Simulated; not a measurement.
Two isomers of C2H3FOTe: A = `O/C=C(\F)[TeH]`, B = `FC1([TeH])CO1`.

Computed with an electronic-structure code on PBE0-D4/def2-TZVP structures; ΔE is electronic, products minus reactants. CBS: MP2 limit from def2 TZ/QZ plus the TZ coupled-cluster correction, frozen cores. DFT in def2-TZVPP. B3LYP here is the variant with VWN-RPA as its local correlation; programs differ in this. def2 core potentials past Kr. For Te outer-core shells are correlated without core-valence functions, which leaves a few kJ/mol of doubt a bond. Each species was taken in one conformer, which may not be the lowest.

**Question.** Which is lower in electronic energy at CCSD(T)/CBS, and by how much? (Best estimate.)

**Answer.** The calculation gave: A, by 13.3 kcal/mol.

**Question.** Give E(B) − E(A) in kcal/mol with PBE-D4, ωB97M-V, r2SCAN-D4, PBE0-D4, CCSD(T)/def2-TZVPP, MP2/def2-TZVPP, B3LYP. (Best estimate.)

**Answer.** The calculation gave: PBE-D4 11.5, ωB97M-V 11.8, r2SCAN-D4 11.4, PBE0-D4 11.0, CCSD(T)/def2-TZVPP 12.4, MP2/def2-TZVPP 11.0, B3LYP 14.4. None reverses the order clearly.

**Question.** Does the order hold for the free energy at 298.15 K (harmonic terms from PBE0-D4)? (Best estimate.)

**Answer.** The calculation gave: Yes: G(B) − G(A) = +13.1 kcal/mol, for one conformer each.

Largest T1 diagnostic: 0.013.

From BLYP to BHLYP (50 % exact exchange), in def2-TZVPP and without D4, E(B) − E(A) moves by −0.9 kcal/mol. In def2-TZVPP, CCSD(T) changes the Hartree–Fock value by −2.3 kcal/mol (the triples alone add +0.0 kcal/mol) and MP2 changes it by −3.7 kcal/mol.

Wall times of runs on species here (8 atoms): PBE-D4/def2-TZVPP single point (2 runs), 1.9 to 2.2 s each; r2SCAN-D4/def2-TZVPP single point (2 runs), 3.9 to 4.1 s each; PBE0-D4/def2-TZVP relaxation (2 runs), 25 to 38 s each; CCSD(T)/def2-TZVPP single point (2 runs), 2.7 to 2.9 min each. They ran on 4 threads of Arm Neoverse V1 or Arm Neoverse V2. The hosts were shared, and the program was a development build.
